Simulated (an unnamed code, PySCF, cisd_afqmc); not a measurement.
System: SiHCl, charge 0, singlet. SiHCl (SMILES [SiH]Cl).
B3LYP-D3(BJ)/def2-TZVP minimum from the unnamed code:
```
Si
H 1 1.5263
Cl 1 2.0943 2 94.91
```

Atomisation energy term by term, kcal/mol (programs: unnamed code, cisd_afqmc). UHF or UKS for unpaired electrons; spin-orbit terms are left out. Cores are frozen in correlated methods. Rows without X2C or -DK are non-relativistic. The Monte Carlo rows (phaseless AFQMC, CISD trial, step 0.005/hartree) carry one-sigma bars that omit the constraint's bias. Outlying blocks are dropped, and bars are widened where a walk drifts. Over all cases where full CI ran beside it in this data, AFQMC minus full CI had a median of +0.1 mEh and passed +0.4 mEh in a tenth of the cases. CBS(X,Y): correlation extrapolated as X^-3, Hartree-Fock from the larger set (Q,5: extrapolated as (X+1)exp(-9√X)). A bracket is a step between two methods taken in the basis named. 'core' is core correlation in cc-pwCVTZ (1s frozen past Ne), 'X2C' scalar relativity in cc-pVTZ-DK, both at CCSD(T). Where a partner has so few electrons that a lower coupled-cluster level is exact, that level stands in. The restricted determinant of HClSi ([SiH]Cl, singlet) is unstable towards broken spin symmetry in at least one set run.

```json
[
 {"term": "Hartree-Fock", "basis": "CBS(cc-pV(Q+d)Z,cc-pV(5+d)Z)", "kcal/mol": "127.05"},
 {"term": "CCSD correlation", "basis": "CBS(cc-pV(Q+d)Z,cc-pV(5+d)Z)", "kcal/mol": "48.66"},
 {"term": "(T)", "basis": "CBS(cc-pV(Q+d)Z,cc-pV(5+d)Z)", "kcal/mol": "4.03"},
 {"term": "CCSDT(Q) - CCSD(T)", "basis": "cc-pV(Q+d)Z", "kcal/mol": "0.06"},
 {"term": "CCSDTQ - CCSDT(Q)", "basis": "cc-pV(D+d)Z", "kcal/mol": "-0.03"},
 {"term": "core correlation", "basis": "cc-pwCVTZ", "kcal/mol": "0.25"},
 {"term": "scalar relativity", "basis": "X2C, cc-pVTZ-DK", "kcal/mol": "-0.34"},
 {"term": "minus zero-point energy", "basis": "Hessian by PySCF at B3LYP-D3(BJ)/def2-TZVP", "kcal/mol": "-4.74"},
 {"term": "sum: D0", "basis": "", "kcal/mol": "174.9"}
]
```

The step beyond CCSD(T) by other levels: CCSDTQ in cc-pV(D+d)Z 0.30; AFQMC/CISD in cc-pV(D+d)Z 0.52 ± 0.20; CCSDT(Q) in cc-pV(D+d)Z 0.33; AFQMC/CISD in cc-pV(T+d)Z 0.72 ± 0.26; CCSDT(Q) in cc-pV(T+d)Z 0.09 kcal/mol.
